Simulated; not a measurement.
A set of 12 reactions (ligand exchange), with CCSD(T)/CBS values in kJ/mol:

```
                                                                         reaction      ΔE
                   `Cl[SiH2]C#[C][GeH3]` + H₂Se → `Cl[SiH2][SeH]` + `C#[C][GeH3]`   -21.3
`Cl[SiH2]C#[C][GeH3]` + `C=C[SiH](S)Cl` → `C=C[SiH](Cl)S[SiH2]Cl` + `C#[C][GeH3]`   -33.5
 `C[C](C)(C)[Sn]([Cl])([Cl])[Cl]` + H₂Se → `[Cl][Sn]([Cl])([Cl])[SeH]` + `CC(C)C`   -66.8
                       `O=C[SiH2][SnH2][OH]` + HCl → `O=C[SiH2]Cl` + `[OH][SnH3]`   -55.6
                          `CBC(N)[SiH3]` + `C[SiH2]N` → `CBN[SiH2]C` + `NC[SiH3]`  -113.4
                                  `C/C=N\[SiH2]C` + `CBO` → `CBO[SiH2]C` + `CC=N`   -55.7
                `CO[SiH2]S[SiH2]F` + `B[SiH2]O` → `B[SiH2]O[SiH2]F` + `CO[SiH2]S`   -52.1
                          `FC[CH2][ZnH]` + `O[SiH2]F` → `F[SiH2][O][ZnH]` + `CCF`  -102.9
                            `BO[SiH2][SiH2]O` + `C=N` → `C=N[SiH2][SiH2]O` + `BO`    40.9
                          `CO[SiH2]S[SiH2]F` + `C=N` → `C=N[SiH2]F` + `CO[SiH2]S`    29.5
                       `C[O][Sb]([SiH3])[Cl]` + H–F → `C[O][Sb]([F])[SiH3]` + HCl    34.8
           `BO[SiH2][SiH2]O` + `C[NH][GeH3]` → `C[N]([GeH3])[SiH2]O` + `BO[SiH3]`   -94.5
```

Calculated with an electronic-structure code (gas phase, PBE0-D4/def2-TZVP geometries, no zero-point term in ΔE). CCSD(T)/CBS adds triple-zeta CCSD(T) − MP2 to the extrapolated MP2 energy (def2 sets, frozen cores). This one scheme is used for every species. Functionals use def2-TZVPP. B3LYP here is the variant with VWN-RPA as its local correlation; programs differ in this. def2 core potentials past Kr. For Ge, Sb, Se, Sn outer-core shells are correlated without core-valence functions, which leaves a few kJ/mol of doubt a bond. Scalar relativity is left out up to krypton. Each species was taken in one conformer, which may not be the lowest.

Give the mean, mean absolute and largest difference (level minus CCSD(T)/CBS, kJ/mol) for: PBE0-D4, ωB97X-V, ωB97M-V, r2SCAN, B3LYP, HF/def2-TZVPP, MP2/def2-TZVPP, SCS-MP2/def2-TZVPP, CCSD/def2-TZVPP, CCSD(T)/def2-TZVPP, MP2/def2-QZVPP, HF/CBS(def2), MP2/CBS(def2), CCSD/CBS(def2). (An estimate is asked.)

The program gave:
```csv
level,mean,mean absolute,largest
PBE0-D4,3.1,6.5,16.2
ωB97X-V,-1.1,3.1,-11.5
ωB97M-V,-0.9,3.3,7.6
r2SCAN,0.1,5.0,9.3
B3LYP,-2.8,8.5,-20.4
HF/def2-TZVPP,-10.6,17.0,-34.7
MP2/def2-TZVPP,0.1,3.8,-11.5
SCS-MP2/def2-TZVPP,-2.2,5.0,-10.8
CCSD/def2-TZVPP,-1.4,4.1,-8.1
CCSD(T)/def2-TZVPP,0.2,2.5,5.5
MP2/def2-QZVPP,-0.4,3.3,-10.8
HF/CBS(def2),-11.9,18.7,-36.4
MP2/CBS(def2),-0.1,4.0,-9.6
CCSD/CBS(def2),-1.6,2.8,-5.4
```

The largest T1 diagnostic in the set is 0.015, for `O=C[SiH2][SnH2][OH]` (customary mark 0.02).

CCSD(T)/CBS is a level of theory with its own doubt, and the functionals carry their triple-zeta basis error, so these figures describe this set and don't rank the functionals.

Wall times of runs on species here (2 to 17 atoms): PBE0-D4/def2-TZVPP single point (40 runs), 0.15 to 7 s each on 2 to 4 threads, plus one NVIDIA H100 GPU for 4 of the runs; B97M-V/def2-TZVPP single point (37 runs), 0.45 to 14 s each on 2 to 4 threads, plus one NVIDIA H100 GPU for 2 of the runs; wB97M-V/def2-TZVPP single point (40 runs), 0.55 to 19 s each on 2 to 4 threads, plus one NVIDIA H100 GPU for 4 of the runs; MP2/def2-QZVPP single point (31 runs), 3.4 to 35 s each on 2 to 4 threads, plus one NVIDIA H100 GPU for 4 of the runs; PBE0-D4/def2-TZVP relaxation (40 runs), 0.65 to 98 s each on 2 to 4 threads, plus one NVIDIA H100 GPU for 5 of the runs; PBE0-D4/def2-TZVP vibrational analysis (36 runs), 1.2 s to 3.9 min each on 2 to 4 threads, plus one NVIDIA H100 GPU for 2 of the runs. They ran on various AMD EPYC, Arm Neoverse and Intel Xeon processors (where recorded). Some hosts and some GPUs were shared, and the program was a development build.
